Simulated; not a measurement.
Cost against result

Saddle point of CH9AsBN, singlet (CH₆BN ([BH2][NH][CH3]) + AsH₃ → BAsH₄ ([BH2][AsH2]) + CH₅N ([CH3][NH2]) (still joined by a long B–N bond); bonds formed: B1–As7, N2–H6; bonds broken: H6–As7; bonds weakened to dative contacts: B1–N2), PBE0-D4/def2-TZVP structure:

B1  (-0.721, 0.868, 0.384)
N2  (0.087, -0.341, 0.833)
C3  (-0.242, -1.671, 0.380)
H4  (-0.686, 1.807, 1.126)
H5  (-1.725, 0.632, -0.226)
H6  (0.583, 0.516, -0.188)
As7  (0.448, 1.847, -1.420)
H8  (0.556, -0.282, 1.721)
H9  (-0.349, -1.667, -0.709)
H10  (0.551, -2.378, 0.632)
H11  (-1.187, -2.033, 0.802)
H12  (1.897, 2.007, -0.973)
H13  (0.787, 0.697, -2.362)
(Å)

Barriers are electronic and count from the start structure reached by relaxing down the imaginary mode.

Computed with an electronic-structure code (basis: as named in each row); correlated methods freeze the cores. Filled d shells of the heavier atoms are correlated. The def2 sets are not built for correlating such inner shells, so the correlated values are less sure here. B3LYP uses VWN-RPA correlation. Extrapolation: Hartree–Fock as exp(−7.88 √X), correlation as X^−2.97.

Times are rough, for one single point on 8 threads of a shared host (Arm Neoverse V2).

The estimate by CCSD(T) at an estimated basis limit (MP2 extrapolated from triple and quadruple zeta, plus CCSD(T) − MP2 in triple zeta) is 165.9 kJ/mol.

| method | basis | time (s) | barrier (kJ/mol) | method less estimate |
| --- | --- | --- | --- | --- |
| HF | STO-3G | under 1 | 287.6 | 121.7 |
| PBE-D4 | STO-3G | under 1 | 161.0 | -4.9 |
| SPW92 | def2-SVP | under 1 | 92.3 | -73.6 |
| B3LYP-D4 | 6-31G | under 1 | 171.4 | 5.5 |
| PBE-D4 | def2-SVP | under 1 | 126.3 | -39.6 |
| PBE0-D4 | def2-SVP | under 1 | 141.5 | -24.4 |
| SPW92 | def2-TZVPP | under 1 | 96.5 | -69.4 |
| PBE-D4 | def2-TZVPP | 1 | 128.2 | -37.7 |
| BLYP-D4 | def2-TZVPP | 1 | 158.9 | -7.0 |
| BHLYP-D4 | def2-TZVPP | 1 | 187.3 | 21.4 |
| B3LYP-D4 | def2-TZVPP | 2 | 168.0 | 2.1 |
| PBE0-D4 | def2-TZVPP | 2 | 141.8 | -24.1 |
| CAM-B3LYP-D4 | def2-TZVPP | 2 | 175.1 | 9.2 |
| wB97M-V | def2-SVP | 2 | 165.5 | -0.4 |
| r2SCAN-D4 | def2-TZVPP | 2 | 142.8 | -23.1 |
| r2SCAN0-D4 | def2-TZVPP | 2 | 151.2 | -14.7 |
| RPA on PBE | def2-TZVPP | 3 | 173.5 | 7.6 |
| B2PLYP | def2-TZVPP | 3 | 170.1 | 4.2 |
| PBE-QIDH | def2-TZVPP | 3 | 152.4 | -13.5 |
| wB97X-V | def2-TZVPP | 4 | 169.5 | 3.6 |
| CCSD(T) | def2-SVP | 4 | 187.7 | 21.8 |
| wB97M-V | def2-TZVPP | 5 | 168.4 | 2.5 |
| B97M-V | def2-TZVPP | 6 | 168.0 | 2.1 |
| MP2 | def2-QZVPP | 14 | 153.1 | -12.8 |
| CCSD(T) | def2-TZVPP | 110 | 169.9 | 4.0 |

All methods are single points on the PBE0-D4 structures.

T1 diagnostic: at most 0.012.

Labels in which every atom is bracketed show which atoms are joined, not bond orders.
